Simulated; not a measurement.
BGeH₄NO (`[NH2][GeH]1[BH][O]1`). Total charge 0; spin multiplicity 1.

Cartesian coordinates in Å:
```
N 0.515 1.326 0.794
Ge -0.698 0.202 0.068
B -0.196 -1.183 -1.355
O 0.163 -1.698 -0.240
H 0.738 1.273 1.775
H 1.296 1.644 0.244
H -1.625 -0.163 1.241
H -0.192 -1.402 -2.526
```

Q: What are the harmonic wavenumbers in cm⁻¹ at PBE0-D4/def2-TZVP (finite differences of forces, unscaled)? (An estimate is asked.)

A: The calculation gave: 167, 182, 196, 330, 359, 532, 599, 698, 737, 755, 869, 934, 1521, 1571, 2139, 2674, 3599, 3709.

Q: Is this a minimum?

A: Yes, all 18 modes are real.

Q: Give the ideal-gas thermochemistry at 298.15 K and 1 bar (rigid rotor, harmonic oscillator; point group C1, symmetry number 1).

A: Zero-point energy 129.0 kJ/mol; H(298) − E = 147.6 kJ/mol; entropy 321.9 J/(mol·K), of which translation 168.3, rotation 105.6, vibration 48.1; G(298) − E = 51.6 kJ/mol.

Wall times of runs on this molecule (8 atoms): PBE0-D4/def2-TZVP relaxation, 26 s; PBE0-D4/def2-TZVP vibrational analysis, 66 s. They ran on 2 threads of Intel Xeon 6975P-C. The hosts were shared, so the times are rough. The program was a development build.
